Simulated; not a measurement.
All-electron atom: Al IV in [He] 2s2 2p5.5 3s0.5 (fractional occupations, a model configuration).

Method: non-relativistic Kohn-Sham, Wu-Cohen GGA, spin-polarised, spherical densities, point nucleus; open shells are filled with parallel spins first; computed with a radial shooting solver on a logarithmic mesh with Libxc functionals.

Energy parts (hartree):
total: -238.70472
kinetic: 238.37694
electron-nucleus: -554.84260
Hartree: 94.82237
exchange-correlation: -17.06143

Orbitals (lengths in bohr, moments of r in powers of bohr):
| orbital | occ. | eigenvalue (hartree) | <r^2> | <1/r> |
|---|---|---|---|---|
| 1s up | 1 | -57.17016 | 0.01958 | 12.57 |
| 1s down | 1 | -57.13963 | 0.01957 | 12.57 |
| 2s up | 1 | -5.56857 | 0.4533 | 2.373 |
| 2s down | 1 | -5.51253 | 0.4545 | 2.368 |
| 2p up | 3 | -4.19628 | 0.4271 | 2.267 |
| 2p down | 2.5 | -4.13587 | 0.4291 | 2.262 |
| 3s up | 0.5 | -1.32312 | 4.500 | 0.6920 |
| 3p up | 0 | -1.04787 | 5.560 | 0.6158 |

The highest occupied level is 3s up at -36.004 eV. The density falls to 0.001 e/bohr^3 at r = 2.88 bohr. The spin density at the nucleus is 2.662 e/bohr^3 (1s -0.327, 2s 0.242, 3s 2.747), a Fermi contact field of 140 T. Virial ratio -V/T = 2.00138. The electron density at the nucleus is 1404 e/bohr^3.

Timing: the run behind this took 0.09 s of wall time on one thread (processor not recorded).
